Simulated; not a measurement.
Coupled-cluster diagnostics for the cluster Ge3C2.

Geometry of the singlet (PBE-D4/def2-SVP):

```xyz
5

Ge    0.851    1.529    1.016
Ge   -1.359    0.419    0.750
Ge   -0.198   -1.765    0.133
C     0.169   -0.539   -1.400
C     0.538    0.356   -0.500
```

Correlated methods freeze 29 core orbitals; core or outer-core shells of Ge are correlated, in sets that lack core-valence functions. Another isomer (singlet) lies 0.21 eV lower at PBE0-D4/def2-TZVP; other spin states weren't run for this one.

(1) Estimate the CCSD(T) correlation energy, the shares of MP2 and (T), T1 and the reference's ⟨S²⟩ for: charge 0, singlet, own geometry in def2-TZVPP; and the rough time on 4 threads of Intel Xeon on a shared host.

Answers

(1) 
| state | basis | correlation (eV) | MP2 share (%) | (T) share (%) | T1 | ⟨S²⟩ (pure) | wall time | remarks |
| --- | --- | --- | --- | --- | --- | --- | --- | --- |
| charge 0, singlet, own geometry | def2-TZVPP | -28.499 | 95.9 | 6.1 | 0.022 | 0.00 (0.00) | 2.5 min | large T1, restricted SCF unstable |
Customary marks for T1 are 0.02 (closed shells), 0.045 (open shells) and about 0.05 (3d metals). T1 exceeds 0.02 in 1 of 1 rows and 0.045 in 0; the higher it lies, the less the single-reference result can be trusted.
